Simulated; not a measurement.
Species: Hs4+. Configuration: [Rn] 5f14 6d4. Calculated with a radial shooting solver on a logarithmic mesh with Libxc functionals: non-relativistic Kohn-Sham, SCAN, spin-polarised, spherical densities, point nucleus; open shells are filled with parallel spins first (spin-orbit coupling, left out, can overturn this in heavy ions); meta-GGA in the generalised Kohn-Sham scheme; relativity is left out, which matters for an element this heavy.

Local quantities along the radius. ELF = 1/(1 + alpha^2) is the electron localisation function; alpha = (tau - tau_W)/tau_unif compares the Pauli kinetic energy density with that of the uniform gas (summed over spins); 4 pi r^2 rho is in e/bohr; r v_xc is r times the local exchange-correlation potential of spin up (hartree bohr, multiplicative part alone).

| r (bohr) | ELF | alpha | 4 pi r^2 rho | r v_xc |
|---|---|---|---|---|
| 0.0008379 | 0.999 | 0.02657 | 6.730 | -0.1195 |
| 0.001136 | 0.999 | 0.02897 | 11.59 | -0.1489 |
| 0.001527 | 0.999 | 0.03246 | 19.26 | -0.1857 |
| 0.002053 | 0.999 | 0.03784 | 31.08 | -0.2319 |
| 0.00276 | 0.998 | 0.04653 | 48.24 | -0.2887 |
| 0.00371 | 0.996 | 0.06146 | 71.11 | -0.3562 |
| 0.005029 | 0.992 | 0.09027 | 98.60 | -0.4359 |
| 0.006761 | 0.978 | 0.1485 | 123.8 | -0.5227 |
| 0.00909 | 0.927 | 0.2814 | 139.3 | -0.6299 |
| 0.01222 | 0.738 | 0.5964 | 139.8 | -0.7772 |
| 0.01643 | 0.424 | 1.165 | 132.8 | -0.9307 |
| 0.02227 | 0.353 | 1.353 | 140.8 | -0.7184 |
| 0.02994 | 0.566 | 0.8753 | 175.2 | -1.083 |
| 0.04025 | 0.701 | 0.6529 | 205.7 | -1.157 |
| 0.05412 | 0.547 | 0.9108 | 195.6 | -0.7254 |
| 0.07334 | 0.397 | 1.232 | 182.9 | -1.094 |
| 0.09861 | 0.607 | 0.8040 | 206.9 | -1.584 |
| 0.1326 | 0.581 | 0.8484 | 188.4 | -1.009 |
| 0.1782 | 0.365 | 1.318 | 151.0 | -1.463 |
| 0.2396 | 0.663 | 0.7122 | 165.0 | -1.952 |
| 0.3248 | 0.561 | 0.8850 | 108.4 | -0.6169 |
| 0.4366 | 0.280 | 1.605 | 62.55 | -1.486 |
| 0.5871 | 0.707 | 0.6437 | 69.73 | -1.951 |
| 0.7893 | 0.514 | 0.9726 | 42.42 | -1.429 |
| 1.061 | 0.385 | 1.264 | 21.30 | -1.353 |
| 1.438 | 0.658 | 0.7215 | 12.51 | -1.565 |
| 1.934 | 0.554 | 0.8978 | 4.820 | -0.3882 |
| 2.6 | 0.186 | 2.093 | 0.9822 | -0.5277 |
| 3.495 | 0.016 | 7.954 | 0.09368 | -0.3485 |
| 4.699 | 0.000 | 60.63 | 0.003116 | -0.1206 |

On this mesh the ELF has minima near r = 0.019, 0.073, 0.18, 0.44, 0.92 bohr, which separate the shells, and maxima near 0.040 (0.70), 0.11 (0.66), 0.28 (0.71), 0.59 (0.71), 1.7 (0.66).

Run time: the calculation behind this took 0.65 s on one thread of Intel Xeon Platinum 8259CL. The host was shared with other jobs, which can slow a run.
